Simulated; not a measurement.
Os LXXI, configuration [He] 2s2 2p2 (the NIST ground configuration).

Method: Dirac Kohn-Sham, exchange-only B88, spin-unpolarised, spherical densities, point nucleus; open shells fill j = l - 1/2 first; computed with a radial shooting solver on a logarithmic mesh with Libxc functionals.

Energy parts (eV):
total: -251458.62
kinetic: 305397.69
electron-nucleus: -564521.01
Hartree: 10268.67
exchange: -2603.97

Orbitals (lengths in bohr, moments of r in powers of bohr; r(90%) holds 90 % of the orbital's charge):
[
 {"orbital": "1s1/2", "occ.": "2", "eigenvalue (eV)": "-81688.60", "r(90%)": "0.0322", "<r>": "0.01769"},
 {"orbital": "2s1/2", "occ.": "2", "eigenvalue (eV)": "-19790.38", "r(90%)": "0.112", "<r>": "0.07179"},
 {"orbital": "2p1/2", "occ.": "2", "eigenvalue (eV)": "-19477.31", "r(90%)": "0.0975", "<r>": "0.05890"},
 {"orbital": "2p3/2", "occ.": "0", "eigenvalue (eV)": "-17806.78", "r(90%)": "0.107", "<r>": "0.06648"},
 {"orbital": "3s1/2", "occ.": "0", "eigenvalue (eV)": "-8396.795", "r(90%)": "0.247", "<r>": "0.1694"},
 {"orbital": "3p1/2", "occ.": "0", "eigenvalue (eV)": "-8295.197", "r(90%)": "0.235", "<r>": "0.1574"},
 {"orbital": "3p3/2", "occ.": "0", "eigenvalue (eV)": "-7813.954", "r(90%)": "0.249", "<r>": "0.1683"},
 {"orbital": "3d3/2", "occ.": "0", "eigenvalue (eV)": "-7719.518", "r(90%)": "0.215", "<r>": "0.1417"},
 {"orbital": "3d5/2", "occ.": "0", "eigenvalue (eV)": "-7594.451", "r(90%)": "0.220", "<r>": "0.1453"}
]

The highest occupied level is 2p1/2 at -19477.3 eV. Summed over all electrons, <r^2> = 0.02173 bohr^2, which gives a Langevin (diamagnetic) susceptibility term of -0.0172 x 10^-6 cm^3/mol.

Cost: the calculation behind this took 0.06 s on one thread of Arm Neoverse N1. The host was shared with other jobs.
